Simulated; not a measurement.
Isolated molecules relaxed with PBE0-D4/def2-TZVP; ΔE leaves out vibrations. CCSD(T)/CBS adds triple-zeta CCSD(T) − MP2 to the extrapolated MP2 energy (def2 sets, frozen cores). One conformer a species, not always the lowest.

Reaction (isomerisation): `BCCOC` → `CB(C)CO`

```json
{"species": "`BCCOC`", "CCSD(T)/CBS(def2) energy (Eh)": "-219.50030"}
{"species": "`CB(C)CO`", "CCSD(T)/CBS(def2) energy (Eh)": "-219.54936"}
```

Task: Work out ΔE.

Result: ΔE = (-219.54936) − (-219.50030) = -0.04906 Eh = -128.8 kJ/mol.

Largest T1 diagnostic among the species: 0.010.

In def2-TZVPP, CCSD(T) changes the Hartree–Fock value by −20.6 kJ/mol (the triples alone add −1.5 kJ/mol) and MP2 changes it by −24.9 kJ/mol.

Wall-clock times of runs on species here: CCSD(T)/def2-TZVPP single point (2 runs), 2 to 6.5 min each. They ran on 4 threads of Arm Neoverse N1 or Intel Xeon at 2.6 GHz. Shared hosts; development build.
